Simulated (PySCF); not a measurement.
C₅H₇NSi.
Atom-mapped SMILES: `[SiH3:1][c:2]1[cH:3][cH:4][cH:5][cH:6][n:7]1`

Probes without a nucleus sit at each ring's centroid and 1 Å off its mean plane on both sides; NICS is minus the shielding there, NICSzz its component along the normal. Level: GIAO PBE0/pcSseg-1 (PySCF, non-relativistic, gas phase) on the GFN2-xTB geometry, one conformer.

Ring bond lengths (Å), with Mayer bond orders in brackets: C2–C3 1.392 (1.36), C3–C4 1.385 (1.43), C4–C5 1.386 (1.43), C5–C6 1.388 (1.38), C6–N7 1.319 (1.51), N7–C2 1.331 (1.38).

Give the NICS values of each ring in ppm.

```json
{"ring": "C2–C3–C4–C5–C6–N7", "type": "6-membered ring with N; formal bonds all aromatic", "NICS(0)": "-6.6", "NICS(1), two faces": "-11.1 / -11.2", "NICS(1)zz, two faces": "-28.4 / -28.4", "rms pucker (Å)": "0.00", "centre to ring atoms, mean (Å)": "1.37"}
```

What do they say, and how far can they be read as aromaticity?

- C2–C3–C4–C5–C6–N7: mean NICS(1)zz -28.4 ppm, shielded. For a flat ring without four-coordinate atoms the NICS criterion counts such a value as aromatic.

And the bond-length index? Use HOMA with the parameters of Krygowski (1993).

- C2–C3–C4–C5–C6–N7: HOMA 0.99; the largest term is that of C6–N7, α(R − Ropt)² = 0.02. The geometric and the magnetic index point the same way.

At the second NICS(1) probe listed for ring C2–C3–C4–C5–C6–N7, 1 Å off the ring, how large is the induced field along the normal in 9.4 T applied along it?

NICSzz × B0 = -28.4 ppm × 9.4 T = -267 μT, against the applied field.

List the ring angles and the Hirshfeld charges of the ring atoms.

- C2–C3–C4–C5–C6–N7: C2 121.3° (-0.031 e), C3 119.4° (-0.052 e), C4 118.7° (-0.030 e), C5 117.9° (-0.048 e), C6 123.4° (+0.018 e), N7 119.2° (-0.156 e); sum 720.0° against 720° for a flat convex ring.

Hardware: Arm Neoverse V1, one thread, shared host. Cost: 24 s. This is the whole shielding run at PBE0/pcSseg-1, SCF included.
